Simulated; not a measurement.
The numbers below are computed, except where a source is named.
The americium ion Am+, 94 electrons, occupied as [Rn] 5f7 7s1. Code: a radial shooting solver on a logarithmic mesh with Libxc functionals. Model: Dirac Kohn-Sham, PBE, spin-unpolarised, spherical densities, finite nucleus; open shells fill j = l - 1/2 first; Fermi nuclear charge, rms radius 5.9048 fm.

Normalised radial functions P(r) = r R(r) (large component), r in bohr:

```
   r/bohr * 5d5/2, o 6p3/2, + 5f7/2 (the largest magnitude, 1.27, reaches the edge; | marks zero, & curves that meet)
 0.001003                             &
 0.001609                             &
   0.0026                             &
 0.004202                             &
 0.006736                             &o
  0.01089                             & o
  0.01759                             +* o
   0.0282                             +  &
  0.04558                             + o   *
  0.07366                           o | +        *
   0.1181                         o   |    + *
   0.1908                     *       |  o     +
   0.3084                *            |    o +
   0.4945                     o +     |           *
   0.7991           +              o  |                          *
    1.291            +                |           *   o
     2.07                   +         | *            o
    3.346                         +   *    o
    5.407                            +&
    8.669                             &
```

5d5/2: eigenvalue -112.29 eV, 2 radial nodes at r = 0.152, 0.411 bohr, <r> = 0.838 bohr, 90 % of the charge inside 1.22 bohr. 6p3/2: eigenvalue -26.536 eV, 4 radial nodes at r = 0.0598, 0.168, 0.383, 0.863 bohr, <r> = 1.82 bohr, 90 % of the charge inside 2.65 bohr. 5f7/2: eigenvalue -7.880 eV, 1 radial node at r = 0.413 bohr, <r> = 1.39 bohr, 90 % of the charge inside 2.31 bohr.

Time and hardware: the calculation behind this took 0.26 s of wall time on one thread (processor not recorded).
